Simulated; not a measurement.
Question: Successive ionisation energies (eV) of one element, from differences of total energies of ions in their ground configurations, starting at charge 66: 5139.4, 5230.5, 8369.3, 8548.2, 8728.0, 8908.4, 9089.3, 9322.1, 9509.3, 9697.2, 9885.8, 10074.7, 11090.6, 11257.8, 11422.5, 11639.1, 11809.8, 11977.4, 13408.4, 13599.4, 28981, 29435. All-electron calculation, scalar-relativistic Kohn-Sham, BLYP, spin-polarised, spherical densities, finite nucleus; open shells are filled with parallel spins first (spin-orbit coupling, left out, can overturn this in heavy ions); Fermi nuclear charge, rms radius 5.8153 fm. Program: a radial shooting solver on a logarithmic mesh with Libxc functionals. Which element is it?

Answer: Curium (Z = 96). The first species listed is Cm66+ in [Ar] 3d10 4s2, the last Cm87+ in [He] 2s2 2p5.

Run times: 23 timed runs behind this took 0.09 to 0.18 s of wall time each (median 0.14 s), on one thread (processor not recorded).
